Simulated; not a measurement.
Results at the PBE0-D4/def2-TZVP geometry: LUMO energy (B3LYP/def2-TZVPP) -2.36 eV; ideal-gas entropy at 298 K and 1 bar (rigid rotor, harmonic PBE0-D4/def2-TZVP) 433 J/(mol·K); size of the dipole moment (B3LYP/def2-TZVPP) 0.82 D.

Which molecule gave them?
A. `[CH3][SnH]([AlH2])[SiH3]`
B. `C=C(N)OC`
C. `C=C1[SiH2][Se]1`
D. `BB[SiH2]O`

A. The others give `C=C(N)OC`: 0.84, 314, 1.07; `C=C1[SiH2][Se]1`: -1.03, 312, 1.42; `BB[SiH2]O`: -0.87, 330, 0.93.

B3LYP here is the variant with VWN-RPA as its local correlation; programs differ in this.

Wall times of runs on species here: PBE0-D4/def2-TZVP vibrational analysis (4 runs), 1.9 to 3.9 min each. They ran on 2 to 4 threads of various Arm Neoverse processors (where recorded). Some shared hosts; development build.
